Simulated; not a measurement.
Values are calculated unless marked as measured or tabulated.
Kr V, configuration [Ar] 3d10 4s1 4p2 5s1 (not the ground configuration). Level of theory: scalar-relativistic Kohn-Sham, PBEsol, spin-unpolarised, spherical densities, point nucleus (a radial shooting solver on a logarithmic mesh with Libxc functionals).

Local quantities along the radius. ELF = 1/(1 + alpha^2) is the electron localisation function; alpha = (tau - tau_W)/tau_unif compares the Pauli kinetic energy density with that of the uniform gas; 4 pi r^2 rho is in e/bohr; s = |grad rho|/(2 (3 pi^2)^(1/3) rho^(4/3)) is the reduced gradient; -r V(r) is the screened charge that the Kohn-Sham potential presents (atomic units). tau is taken from the large components.

| r (bohr) | ELF | alpha | 4 pi r^2 rho | s | -r V(r) |
|---|---|---|---|---|---|
| 0.00323 | 1.000 | 0.02125 | 3.965 | 0.4869 | 35.53 |
| 0.004274 | 0.999 | 0.02315 | 6.314 | 0.4738 | 35.37 |
| 0.005656 | 0.999 | 0.02627 | 9.812 | 0.4703 | 35.15 |
| 0.007483 | 0.999 | 0.03134 | 14.77 | 0.4761 | 34.87 |
| 0.009901 | 0.998 | 0.03985 | 21.31 | 0.4922 | 34.50 |
| 0.0131 | 0.997 | 0.05497 | 29.10 | 0.5205 | 34.02 |
| 0.01733 | 0.993 | 0.08410 | 36.99 | 0.5637 | 33.41 |
| 0.02293 | 0.979 | 0.1462 | 42.94 | 0.6246 | 32.64 |
| 0.0301 | 0.924 | 0.2869 | 44.72 | 0.6973 | 31.71 |
| 0.03983 | 0.712 | 0.6357 | 41.93 | 0.7531 | 30.53 |
| 0.0527 | 0.382 | 1.272 | 37.64 | 0.6832 | 29.10 |
| 0.06973 | 0.311 | 1.490 | 37.98 | 0.4338 | 27.41 |
| 0.09226 | 0.538 | 0.9266 | 45.62 | 0.2894 | 25.48 |
| 0.1221 | 0.760 | 0.5615 | 53.16 | 0.3607 | 23.28 |
| 0.1615 | 0.747 | 0.5822 | 49.16 | 0.5248 | 20.84 |
| 0.2137 | 0.416 | 1.185 | 35.83 | 0.6176 | 18.19 |
| 0.2828 | 0.273 | 1.631 | 29.92 | 0.3353 | 15.46 |
| 0.3741 | 0.602 | 0.8125 | 35.38 | 0.2251 | 12.80 |
| 0.495 | 0.776 | 0.5373 | 35.13 | 0.4018 | 10.34 |
| 0.655 | 0.688 | 0.6730 | 22.44 | 0.6759 | 8.370 |
| 0.8667 | 0.325 | 1.441 | 9.795 | 0.9635 | 6.968 |
| 1.147 | 0.189 | 2.071 | 4.560 | 0.8721 | 6.053 |
| 1.517 | 0.345 | 1.377 | 2.715 | 0.9623 | 5.501 |
| 2.007 | 0.113 | 2.803 | 1.312 | 1.304 | 5.026 |
| 2.656 | 0.111 | 2.837 | 0.7192 | 1.079 | 4.775 |
| 3.514 | 0.683 | 0.6812 | 0.3844 | 1.880 | 4.619 |
| 4.65 | 0.958 | 0.2089 | 0.08396 | 4.881 | 4.399 |
| 6.153 | 0.986 | 0.1187 | 0.005161 | 17.38 | 4.232 |

On this mesh the ELF has minima near r = 0.061, 0.25, 1.1, 2.3 bohr, which separate the shells, and maxima near 0.14 (0.79), 0.50 (0.78), 1.5 (0.35).

Timing: the calculation behind this took 0.14 s on one thread (processor not recorded).
